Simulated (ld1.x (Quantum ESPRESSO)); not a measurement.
Logarithmic derivatives: copper (Cu), ultrasoft

- Element: Cu
- Generator: ld1.x (Quantum ESPRESSO) 7.5
- Type: ultrasoft
- Functional: PBEsol
- Relativity: scalar-relativistic
- Frozen core: [Ne]
- Valence charge: 19
- Reference configuration: 3s2 3p6 3d10 4s1 4p0
- Partial waves: 3s (bound): rcut 0.95, rcutus 1.20 bohr; 4s (bound): rcut 0.95, rcutus 1.20 bohr; 3p (bound): rcut 1.05, rcutus 1.10 bohr; 4p (bound, empty): rcut 1.05, rcutus 1.10 bohr; 3d (bound): rcut 1.20, rcutus 1.45 bohr; 3d channel at 0.6 Ry: rcut 1.20, rcutus 1.45 bohr; 4f channel at -0.05 Ry: rcut 1.00, rcutus 1.35 bohr; 4f channel at 1.35 Ry: rcut 1.00, rcutus 1.35 bohr
- Local potential: all-electron potential smoothed inside 0.85 bohr (lloc = -2)
- Core correction: Bessel-smoothed model core inside 1.00 bohr
- Augmentation charge: PSQ, radius 0.85 bohr

The phase is arctan(r·u′/u) with u = r·R(r), unwrapped; energies in Ry, scanned from -10 to 5 Ry. A pole is an energy at which the radial function vanishes at the test radius. The pseudo phase is shifted by a multiple of π to meet the all-electron one at the reference energy, and phase errors are pseudo minus all-electron; the curves can meet again beyond the range given. Levels narrower than the energy grid can be missing from the lists of poles.

| channel | radius (bohr) | reference energy (Ry) | poles, all-electron | poles, pseudo | unbroken range about the reference energy with phases within 0.05 rad | phase error 1 Ry above the reference energy (rad) |
| --- | --- | --- | --- | --- | --- | --- |
| s | 1.59 | -0.34 | -8.20 | -8.20 | the whole range | -0.000 |
| p | 1.59 | -0.05 | -4.95 | -4.95 | the whole range | -0.000 |
| d | 1.59 | -0.37 | 0.43 | 0.43 | the whole range | +0.000 |
| f | 1.59 | -0.05 | none | none | the whole range | +0.000 |

The ghost test of this file was not conclusive. Its overlap operator is not positive definite in a basis up to 400 Ry (lowest eigenvalue f -1.22), so the file is unfit for use: the generalised eigenproblem breaks down once the basis is large enough, and its test numbers describe a broken file.

Phases in the p channel:

```csv
E (Ry),all-electron,pseudo
-10.00,1.349,1.349
-9.52,1.341,1.341
-9.04,1.331,1.331
-8.56,1.319,1.319
-8.08,1.304,1.304
-7.60,1.284,1.284
-7.12,1.255,1.255
-6.64,1.206,1.206
-6.16,1.092,1.092
-5.68,0.464,0.463
-5.20,-1.404,-1.404
-4.72,-1.645,-1.645
-4.24,-1.722,-1.722
-3.76,-1.766,-1.766
-3.28,-1.798,-1.798
-2.80,-1.825,-1.825
-2.32,-1.852,-1.852
-1.84,-1.880,-1.880
-1.36,-1.910,-1.910
-0.88,-1.945,-1.945
-0.40,-1.986,-1.986
0.08,-2.036,-2.036
0.56,-2.100,-2.100
1.04,-2.186,-2.186
1.52,-2.303,-2.303
2.00,-2.470,-2.471
2.48,-2.712,-2.714
2.96,-3.043,-3.048
3.44,-3.423,-3.431
3.92,-3.760,-3.768
4.40,-4.007,-4.015
4.88,-4.178,-4.185
```

Run time: the calculation behind this took 2.9 s of wall time on one thread (processor not recorded).
